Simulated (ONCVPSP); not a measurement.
## neptunium, ONCV: configuration errors across variants

| Quantity | Value |
| --- | --- |
| Element | Np |
| Generator | ONCVPSP 4.0.1 |
| Type | optimised norm-conserving Vanderbilt (ONCV) |
| Functional | PBEsol |
| Relativity | scalar-relativistic |
| Frozen core | [Xe] 4f14 |
| Valence charge | 25 |
| Reference configuration | 5d10 5f4 6s2 6p6 6d1 7s2 |
| Partial waves | 6s+7s: rc 2.50 bohr, ncon 4, nbas 9, qcut 4.4 1/bohr, 2 projectors; 6p: rc 1.95 bohr, ncon 4, nbas 7, qcut 4.3 1/bohr, 2 projectors, debl 3.3 Ha; 5d+6d: rc 1.70 bohr, ncon 4, nbas 8, qcut 8.9 1/bohr, 2 projectors; 5f: rc 1.80 bohr, ncon 3, nbas 8, qcut 10 1/bohr, 1 projector |
| Local potential | polynomial inside 1.65 bohr (lpopt 5, dvloc0 6 Ha) |
| Core correction | Teter function, fcfact 3.5, rcfact 1.15 |

All-electron excitation energies from the reference (eV): (1) 5d10 5f4 6s2 6p6 6d1 7s1 6.856; (2) 5d10 5f4 6s2 6p6 6d1 7s0 19.093; (3) 5d10 5f3 6s2 6p6 6d1 7s2 9.626.

A true bound ghost makes a file unfit for plane-wave use even where its test errors are small: the radial tests pick states by their node count and pass the ghost by.

Errors AE − PS in meV (a dash: test not solved or not reliable):

| change | (1) | (2) | (3) | bound ghosts | GHOST(+) flags above zero |
| --- | --- | --- | --- | --- | --- |
| base | -4.4 | -14 | +100 | none | s |
| p: rc 1.62; local potential polynomial inside 1.62 bohr (lpopt 5, dvloc0 6 Ha) | -4.4 | -14 | +95 | none | s |
| p: rc 1.92 | -4.4 | -14 | +99 | none | s |
| p: rc 2.24 | -4.4 | -13 | +115 | none | s |
| p: rc 2.52 | -4.4 | -13 | +126 | none | s |
| p: rc 2.82 | -4.4 | -13 | +135 | none | s |

Question: Give the same row for: p: rc 1.34; local potential polynomial inside 1.34 bohr (lpopt 5, dvloc0 6 Ha).

Answer: -4.3, -13, +104; bound ghosts: p; GHOST(+) flags above zero: s.

Cost: 7 timed runs behind this took 9 to 10 s of wall time each (median 9.7 s), on one thread (processor not recorded).
